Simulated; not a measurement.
Problem. Species: Sg. Configuration: [Rn] 5f14 6d3 7s2 6f1 (not the ground configuration). All-electron calculation, Dirac Kohn-Sham, PBE, spin-unpolarised, spherical densities, point nucleus; open shells are shared between the two j in proportion to 2j + 1. Program: a radial shooting solver on a logarithmic mesh with Libxc functionals. Some entries of the table are withheld. Estimate them.

| orbital | occ. | eigenvalue (hartree) | r(max) (bohr) |
|---|---|---|---|
| 1s1/2 | 2 | -6098.472 | 0.006024 |
| 2s1/2 | 2 | -1206.958 | (1) |
| 2p1/2 | 2 | -1167.475 | (2) |
| 2p3/2 | 4 | -873.6102 | (3) |
| 3s1/2 | 2 | -318.0824 | 0.1094 |
| 3p1/2 | 2 | -300.4539 | 0.1004 |
| 3p3/2 | 4 | -230.2671 | 0.1218 |
| 3d3/2 | 4 | -204.6106 | 0.09255 |
| 3d5/2 | 6 | -191.8693 | 0.09794 |
| 4s1/2 | 2 | -87.91655 | 0.2425 |
| 4p1/2 | 2 | -79.72246 | 0.2376 |
| 4p3/2 | 4 | -60.17760 | 0.2774 |
| 4d3/2 | 4 | -47.91518 | 0.2636 |
| 4d5/2 | 6 | -44.59817 | 0.2742 |
| 4f5/2 | 6 | -28.45468 | 0.2262 |
| 4f7/2 | 8 | -27.50295 | 0.2307 |
| 5s1/2 | 2 | -21.51415 | 0.4877 |
| 5p1/2 | 2 | -18.03547 | 0.4956 |
| 5p3/2 | 4 | -12.71001 | 0.5727 |
| 5d3/2 | 4 | (4) | 0.5986 |
| 5d5/2 | 6 | (5) | 0.6215 |
| 6s1/2 | 2 | -3.59747 | 0.9983 |
| 6p1/2 | 2 | -2.47990 | (6) |
| 6p3/2 | 4 | -1.55053 | (7) |
| 5f5/2 | 6 | -1.41889 | (8) |
| 5f7/2 | 8 | -1.28297 | (9) |
| 7s1/2 | 2 | -0.45896 | (10) |
| 6d3/2 | 1.2 | -0.40519 | 1.648 |
| 6d5/2 | 1.8 | -0.34670 | 1.756 |
| 6f5/2 | 0.428571 | -0.01581 | 16.39 |
| 6f7/2 | 0.571429 | -0.01581 | 16.40 |

Solution. 
(1) 2s1/2 r(max) (bohr): 0.03827
(2) 2p1/2 r(max) (bohr): 0.02593
(3) 2p3/2 r(max) (bohr): 0.03693
(4) 5d3/2 eigenvalue (hartree): -7.78697
(5) 5d5/2 eigenvalue (hartree): -7.01667
(6) 6p1/2 r(max) (bohr): 1.067
(7) 6p3/2 r(max) (bohr): 1.276
(8) 5f5/2 r(max) (bohr): 0.6979
(9) 5f7/2 r(max) (bohr): 0.7124
(10) 7s1/2 r(max) (bohr): 2.444

The calculation behind this needed 0.26 s of wall time on one thread (processor not recorded).
